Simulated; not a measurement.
Spin states of stibine, started from a rough parent molecule geometry. Each multiplicity (1, 3) was relaxed separately, from its own PBE0/def2-TZVP with def2 ECPs geometry; that of the singlet:

```xyz
4

Sb     0.0144    -0.0041     0.7208
H     -0.9119    -1.0796    -0.2284
H     -0.4871     1.3275    -0.2232
H      1.3847    -0.2438    -0.2692
```

Charge 0. Energies are electronic, without zero-point terms. Runs at multiplicity 5 are not shown (unconverged, doubtful or too high), so this orders the listed states alone. The multiplicity alone is fixed; the spatial state is the one that the search reached.

Results with frozen-core CCSD(T)/def2-TZVP with def2 ECPs (unrestricted):

```tsv
state	ΔE (kcal/mol)	<S²> of the reference	point group	bonding	Hessian
singlet	0.0	0.00	C3v	same bonds	minimum
triplet	67.5	2.02	C1	separated H2Sb + H (closest contact H···H 4.5 Å)	no bound minimum reached, the pieces drift apart (imaginary modes left, in cm⁻¹: 26i)
```

- singlet: Bonds (Å): Sb1–H2 1.700, Sb1–H3 1.700, Sb1–H4 1.700; angles (°): H2–Sb1–H3 91.6, H2–Sb1–H4 91.6, H3–Sb1–H4 91.6.
- triplet: Bond lengths (Å): Sb1–H3 1.705, Sb1–H4 1.705; angles (°): H3–Sb1–H4 90.4; closest contact between the pieces: H2···H4 4.46.

Frozen orbitals beyond the core potentials: 4. Spin–orbit coupling is left out, which matters for heavy atoms.
triplet: Which piece holds the spin is not read from the run.
triplet: Distances between the pieces and their soft modes are only loosely converged.
